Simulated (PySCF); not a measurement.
# Identify the compound

Molecular formula: C5H14OSi3. Simulated spectra:

$^{1}$H NMR (400 MHz, computed): δ 4.55 (m, 2H), 4.12 (s, 6H), 4.00 (q, 2H), 3.91 (t, 1H), 1.47 (t, 3H).

$^{13}$C{$^{1}$H} NMR (computed): δ 179.3, 84.3, 66.3, 16.8, 13.0.

A single conformation, relativity neglected, gas phase, rapidly exchanging positions averaged. Geometry: GFN2-xTB; NMR shieldings at PBE0/pcSseg-1/GIAO; PySCF 2.14.0 with density-fitted response routines.

δ = σ(ref) − σ, references computed at the same level: $^{1}$H (σ = 31.72 ppm) and $^{13}$C (σ = 186.93 ppm) vs TMS.

**Question.** Which of these isomers gave the spectra?
A. C[C@@H]1[SiH2]C[C@H]2[SiH2]O[SiH2][C@@H]12
B. CCOC1=C[SiH2]C1([SiH3])[SiH3]
C. COCC1=C[SiH2]C1([SiH3])[SiH3]

**Answer.** B. 

The formula gives 2 degrees of unsaturation (1 ring in the answer). 5 carbon signals for 5 carbons: no two carbons are equivalent. Carbon types of the structure: 2 × C, 1 × CH, 1 × CH2, 1 × CH3, leaving 8 H on heteroatoms. δC 179.3: alkene carbon bearing oxygen; an sp2 carbon further deshielded by the attached heteroatom. δC 84.3: β carbon of an enol-ether or enamine type C=C; the O or N lone pair pushes π density onto this β carbon and shields it. δC 66.3: sp3 CH2 bonded to O; deshielded by the electronegative neighbour. δH 4.00: hydrogen on an sp3 CH2 bonded to O; its carbon carries O, which withdraws density. δH 3.91: hydrogen on a β carbon of an enol-ether or enamine type C=C; lone-pair donation from O or N shields it, upfield of ordinary alkene protons.

The others: COCC1=C[SiH2]C1([SiH3])[SiH3] has carbons computed at 177.4, 125.6, 77.6, 59.8, 12.1; C[C@@H]1[SiH2]C[C@H]2[SiH2]O[SiH2][C@@H]12 would give 12 signals for carbon-bound and other non-exchanging H, not 5.

Shifts are as computed. Against solution values, carbons near 30 ppm lie about +3 ppm off and those near 130 ppm about +5 ppm. Of 1211 compounds with measured shifts, 218 miss one by over three times the rms of a fit or turn the order of signals round; such compounds aren't used in these exercises. No couplings were computed; multiplicities are counted from neighbouring protons, with m where these are inequivalent, close in shift, in a saturated or five-membered ring or joined by F or P, and br s for small geminal =CH2 splittings.

Run times: 3 timed runs behind this (PBE0/pcSseg-1 NMR shielding; inputs of 23 atoms) needed 74 s to 3.4 min of wall time each, on one thread of various Arm Neoverse and Intel Xeon processors. The hosts were shared, so the times are rough.
